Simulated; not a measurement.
Initial-state core-level shifts of neutral astatine when its valence configuration changes from [Hg] 6p5. Calculated with a radial shooting solver on a logarithmic mesh with Libxc functionals: scalar-relativistic Kohn-Sham, PBEsol, spin-polarised, spherical densities, point nucleus; open shells are filled with parallel spins first (spin-orbit coupling, left out, can overturn this in heavy ions). Shifts are changes of the shell-averaged eigenvalues in eV (positive: less bound).

\begin{tabular}{lrrrr}
valence & 2s & 3s & 4p & 5s \\ \hline
[Xe] 4f14 5d10 6s1 6p6 & -1.726 & -1.741 & -1.741 & -1.707 \\
[Xe] 4f14 5d9 6s2 6p6 & -6.983 & -6.812 & -6.619 & -5.945 \\
[Xe] 4f13 5d10 6s2 6p6 & -24.626 & -26.947 & -22.087 & -10.966 \\
[Xe] 4f14 5d10 6s1.5 6p5.5 & -0.868 & -0.875 & -0.875 & -0.859 \\
[Xe] 4f13.5 5d10 6s2 6p5.5 & -12.212 & -13.367 & -10.991 & -5.474 \\
\end{tabular}

Time and hardware: 6 timed runs behind this needed 0.51 to 0.54 s of wall time each (median 0.52 s), on one thread (processor not recorded).
